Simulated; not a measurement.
The beryllium ion Be+, configuration [He] 2s1. All-electron calculation, scalar-relativistic Kohn-Sham, LB94 model potential, spin-polarised, spherical densities, finite nucleus; open shells are filled with parallel spins first; Fermi nuclear charge, rms radius 2.519 fm. Program: a radial shooting solver on a logarithmic mesh with Libxc functionals.

X-ray form factor f0, the Fourier transform of the density (f0(0) = 3):

sin(theta)/lambda (1/angstrom),f0 (electrons)
0.05,2.886
0.1,2.608
0.15,2.294
0.2,2.034
0.25,1.850
0.3,1.720
0.4,1.531
0.5,1.358
0.6,1.185
0.8,0.865
1,0.613
1.25,0.397
1.5,0.260
2,0.119

Cost: the calculation behind this took 1.3 s (wall time) on one thread (processor not recorded).
